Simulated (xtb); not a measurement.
C2H12N2Si2, SMILES CN([SiH3])[Si@@H](C)N. All values are semi-empirical tight-binding results from xtb (GFN2-xTB unless named), good for trends rather than for accurate numbers. The structure is a stationary point at GFN2-xTB. The structure was generated by enumeration; whether it is a known compound was not checked. Other conformers were not sampled.

Task: Estimate the properties. (Estimate from the structure and the level; the computed values follow.)

Result: 
```json
{
 "orbital_gap": "4.98 eV",
 "dipole_moment": "1.83 D",
 "zero_point_energy": "86.7 kcal/mol",
 "G − E(el) at 298.15 K (modified RRHO)": "64.3 kcal/mol",
 "static polarisability (D4 model)": "102.1 bohr³",
 "solvation energy, GFN2-xTB/ALPB(water)": "-2.0 kcal/mol",
 "solvation energy, GFN2-xTB/ALPB(toluene)": "-3.9 kcal/mol"
}
```
